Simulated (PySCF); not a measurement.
Compound: C7H8NPSe.
Cartesian coordinates in Å at the PBE0-D3(BJ)/def2-SVP level; atoms count from 1:
```xyz
18
C7H8NPSe angstrom
C     -1.991   -1.002   -1.983
C     -1.838   -0.114   -0.992
C     -0.543    0.263   -0.484
C      0.086    1.089    0.367
C     -0.125    2.157    1.359
P      1.215    0.110   -0.583
Se     2.538    0.631   -2.108
C      1.821   -1.357    0.395
C      1.050   -1.584    1.598
N      0.408   -1.707    2.553
H     -2.981   -1.269   -2.358
H     -1.124   -1.475   -2.453
H     -2.711    0.366   -0.534
H      0.545    3.006    1.155
H      0.117    1.780    2.366
H     -1.166    2.510    1.357
H      2.877   -1.158    0.631
H      1.792   -2.232   -0.272
```

Computed with PySCF at PBE0/pcSseg-1, non-relativistic, on one gas-phase PBE0-D3(BJ)/def2-SVP geometry that isn't relaxed in the solvent. The solvent is an IEF-PCM continuum (Bondi radii, 1.10 Å for H, scaled by 1.2). Only the electrostatic response of the medium enters. Spin–orbit coupling is left out although an atom past zinc is present.

Gas phase at PBE0/pcSseg-1: HOMO -6.35 eV, LUMO -1.87 eV, dipole 2.13 D.

Question: What does the continuum do to the energy, the frontier levels and the dipole at PBE0/pcSseg-1 in benzene and dichloromethane?

Answer: 
```tsv
solvent	ε	E(solvent) − E(gas) (kJ/mol)	polarisation term (kJ/mol)	distortion of the solute (kJ/mol)	HOMO (eV)	LUMO (eV)	dipole (D)
benzene	2.271	-22.47	-24.50	2.03	-6.43	-1.71	2.48
dichloromethane	8.93	-42.33	-49.64	7.31	-6.52	-1.61	2.74
```

The first energy column is the sum of the next two and covers electrostatics alone. From benzene to dichloromethane the lowering changes by a factor 1.88, Onsager's factor (ε − 1)/(2ε + 1) by 1.83 and ε itself by 3.9.

Question: Which radius a makes the point-dipole formula ΔE = −[(ε − 1)/(2ε + 1)]·μ²/a³ give the value in dichloromethane, with the gas-phase dipole?

Answer: μ = 0.837 au and |ΔE| = 0.01612 Eh give a = 1.39 Å; the farthest nucleus lies 4.01 Å from the centroid of the nuclei, so such a sphere wouldn't even hold the nuclei. The formula assumes a rigid point dipole at the centre of a sphere.

Question: Give the dipole vector in the frame of the coordinates (D, pointing from negative to positive charge), gas and dichloromethane.

Answer: Gas (-2.10, 0.30, 0.04), solvent (-2.71, 0.09, 0.42). Its length changes by +29 % and its direction by 10°.

Question: Which Mulliken charges (PBE0/pcSseg-1) respond most in benzene (means over atoms taken as equivalent)?

Answer: 
```
      atoms                      environment  gas (e)  solvent (e)  change
        Se7             selenium bonded to P   -0.394       -0.452  -0.058
        N10                 nitrile nitrogen   -0.247       -0.281  -0.034
         P6  phosphorus bonded to 3 C and Se   +0.635       +0.658  +0.023
         C9                   nitrile carbon   +0.079       +0.095  +0.016
        H18               methylene hydrogen   +0.211       +0.224  +0.013
        H17               methylene hydrogen   +0.211       +0.221  +0.010
        H13                 vinylic hydrogen   +0.123       +0.132  +0.009
         C2                 alkene CH carbon   -0.184       -0.192  -0.008
        H11                 vinylic hydrogen   +0.138       +0.145  +0.007
        H12                 vinylic hydrogen   +0.143       +0.148  +0.005
H14/H15/H16                  methyl hydrogen   +0.151       +0.155  +0.004
         C8   sp3 carbon bound to phosphorus   -0.365       -0.361  +0.004
```

Question: Which Mayer bond orders change most in benzene?

Answer: 
```json
{"bond": "P6–Se7", "length (Å)": "2.085", "gas": "1.587", "solvent": "1.537", "change": "-0.050"}
{"bond": "C3–C4", "length (Å)": "1.343", "gas": "1.428", "solvent": "1.415", "change": "-0.013"}
{"bond": "P6–C3", "length (Å)": "1.768", "gas": "0.875", "solvent": "0.887", "change": "+0.012"}
{"bond": "C4–P6", "length (Å)": "1.771", "gas": "0.927", "solvent": "0.938", "change": "+0.011"}
{"bond": "C8–H18", "length (Å)": "1.101", "gas": "0.907", "solvent": "0.900", "change": "-0.007"}
{"bond": "C8–C9", "length (Å)": "1.447", "gas": "1.000", "solvent": "1.007", "change": "+0.007"}
{"bond": "C8–H17", "length (Å)": "1.101", "gas": "0.909", "solvent": "0.903", "change": "-0.006"}
{"bond": "C4–C5", "length (Å)": "1.473", "gas": "1.118", "solvent": "1.123", "change": "+0.005"}
```

Question: How do the nuclear quadrupole coupling constants eQVzz/h respond in benzene?

Answer: 
```tsv
nucleus	Q (barn)	gas (MHz)	solvent (MHz)	η gas	η solvent
14N at N10	0.02044	-4.51	-4.35	0.01	0.02
```

Cost: 3 timed runs behind this (PBE0/pcSseg-1 NMR shielding; inputs of 18 atoms) needed 69 to 80 s of wall time each, on one thread of Arm Neoverse V1. The hosts were shared with other jobs, which can slow a run.
